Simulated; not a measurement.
Cf+, 97 electrons, occupied as [Rn] 5f9 6d1 7s1 (not the ground configuration).

Method: Dirac Kohn-Sham, PBEsol, spin-unpolarised, spherical densities, point nucleus; open shells fill j = l - 1/2 first; computed with a radial shooting solver on a logarithmic mesh with Libxc functionals.

Energy parts (hartree):
part                       energy
total                 -33101.0343
kinetic                42280.3923
electron-nucleus      -87042.2018
Hartree                12192.2808
exchange-correlation    -531.5057

Orbitals (lengths in bohr, moments of r in powers of bohr; r(max) is where P^2 peaks; r(90%) holds 90 % of the orbital's charge):
\begin{tabular}{lrrrrrr}
orbital & occ. & eigenvalue (hartree) & <r^2> & r(90%) & r(max) & <r^4> \\ \hline
1s1/2 & 2 & -4976.670 & 0.0002171 & 0.0231 & 0.007184 & 1.381e-07 \\
2s1/2 & 2 & -952.7119 & 0.003166 & 0.0813 & 0.04390 & 0.00001813 \\
2p1/2 & 2 & -920.0812 & 0.002151 & 0.0700 & 0.03074 & 0.00001018 \\
2p3/2 & 4 & -726.3907 & 0.003310 & 0.0848 & 0.04050 & 0.00002158 \\
3s1/2 & 2 & -245.5134 & 0.02056 & 0.198 & 0.1244 & 0.0006445 \\
3p1/2 & 2 & -230.7637 & 0.01836 & 0.190 & 0.1148 & 0.0005408 \\
3p3/2 & 4 & -185.3912 & 0.02441 & 0.217 & 0.1340 & 0.0009331 \\
3d3/2 & 4 & -162.7952 & 0.01816 & 0.193 & 0.1025 & 0.0005804 \\
3d5/2 & 6 & -153.9567 & 0.01975 & 0.201 & 0.1075 & 0.0006753 \\
4s1/2 & 2 & -65.06235 & 0.09410 & 0.413 & 0.2761 & 0.01268 \\
4p1/2 & 2 & -58.31378 & 0.09318 & 0.415 & 0.2716 & 0.01272 \\
4p3/2 & 4 & -46.10683 & 0.1193 & 0.468 & 0.3082 & 0.02068 \\
4d3/2 & 4 & -35.60701 & 0.1167 & 0.471 & 0.2949 & 0.02089 \\
4d5/2 & 6 & -33.41994 & 0.1247 & 0.486 & 0.3051 & 0.02377 \\
4f5/2 & 6 & -19.58305 & 0.1142 & 0.482 & 0.2556 & 0.02276 \\
4f7/2 & 8 & -18.98359 & 0.1180 & 0.489 & 0.2599 & 0.02420 \\
5s1/2 & 2 & -15.12882 & 0.3884 & 0.831 & 0.5641 & 0.2108 \\
5p1/2 & 2 & -12.38889 & 0.4161 & 0.865 & 0.5769 & 0.2461 \\
5p3/2 & 4 & -9.27777 & 0.5334 & 0.980 & 0.6504 & 0.4052 \\
5d3/2 & 4 & -5.30745 & 0.6507 & 1.10 & 0.6913 & 0.6358 \\
5d5/2 & 6 & -4.84491 & 0.6992 & 1.14 & 0.7145 & 0.7361 \\
6s1/2 & 2 & -2.42651 & 1.871 & 1.84 & 1.183 & 5.042 \\
6p1/2 & 2 & -1.61164 & 2.335 & 2.08 & 1.283 & 8.150 \\
6p3/2 & 4 & -1.11433 & 3.273 & 2.47 & 1.492 & 16.30 \\
5f5/2 & 6 & -0.55915 & 1.573 & 1.81 & 0.8590 & 5.412 \\
5f7/2 & 3 & -0.49648 & 1.691 & 1.88 & 0.8766 & 6.455 \\
7s1/2 & 1 & -0.37180 & 13.29 & 4.98 & 3.015 & 263.9 \\
6d3/2 & 1 & -0.29725 & 8.569 & 4.20 & 2.073 & 133.9 \\
6d5/2 & 0 & -0.27026 & 9.732 & 4.48 & 2.202 & 172.7 \\
\end{tabular}

The highest occupied level is 6d3/2 at -8.088 eV. The density falls to 0.001 e/bohr^3 at r = 4.55 bohr. Summed over all electrons, <r^2> = 72.50 bohr^2, which gives a Langevin (diamagnetic) susceptibility term of -57.4 x 10^-6 cm^3/mol.

Run time: the calculation behind this took 0.29 s of wall time on one thread (processor not recorded).
